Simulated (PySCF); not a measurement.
C4H6BF, SMILES C#CB(F)CC. Atoms are numbered in the order given.

```xyz
12

C     -1.2362     2.1293     0.0000
C     -0.3783     1.2656     0.0000
B      0.6480     0.1231     0.0000
F      1.9383     0.4526     0.0000
C      0.2637    -1.3939     0.0000
C     -1.2189    -1.7391     0.0000
H     -1.9851     2.9015     0.0000
H      0.7799    -1.8438     0.8702
H      0.7799    -1.8438    -0.8702
H     -1.7270    -1.3235    -0.8835
H     -1.3877    -2.8266     0.0000
H     -1.7270    -1.3235     0.8835
```

Geometry optimised at PBE0-D3(BJ)/def2-SVP. The structure was generated by enumeration, and PubChem lists no compound with its InChIKey, so it may never have been made. Other conformers were not sampled.

Calculation: PBE/def2-TZVP (PySCF).

ESP charges are fitted to the potential on shells at 1.4 to 2.0 van der Waals radii. Atomic charges (e):

```tsv
atom	Löwdin	Mulliken	meta-Löwdin	ESP fit	IAO
C1	-0.03	-0.22	___	-0.38	-0.17
C2	0.01	0.00	-0.12	-0.10	-0.15
B3	-0.67	0.24	0.39	0.48	0.48
F4	0.37	-0.19	-0.26	-0.28	-0.28
C5	-0.23	-0.27	-0.33	-0.04	-0.43
C6	-0.30	-0.34	___	-0.31	-0.42
H7	0.13	0.17	___	0.31	0.21
H8	0.18	0.13	___	0.03	0.17
H9	0.18	0.13	___	0.03	0.17
H10	0.13	0.12	0.12	0.08	0.14
H11	0.12	0.12	0.11	0.08	0.14
H12	0.13	0.12	0.12	0.08	0.14
```

Fill in the missing entries. (The exact figures need the calculation; the answer reports its results.)


- C1, meta-Löwdin: -0.14
- C6, meta-Löwdin: -0.34
- H7, meta-Löwdin: 0.18
- H8, meta-Löwdin: 0.14
- H9, meta-Löwdin: 0.14

Computed Mayer and Wiberg (Löwdin basis) orders of the bonds:
```tsv
bond	Mayer	Wiberg
C1–C2	2.74	2.86
C2–B3	1.10	1.22
B3–F4	1.27	2.06
B3–C5	1.06	1.24
C5–C6	1.00	1.28
C1–H7	0.98	0.91
C5–H8	0.92	0.78
C5–H9	0.92	0.78
C6–H10	0.97	0.90
C6–H11	0.96	0.91
C6–H12	0.97	0.90
```
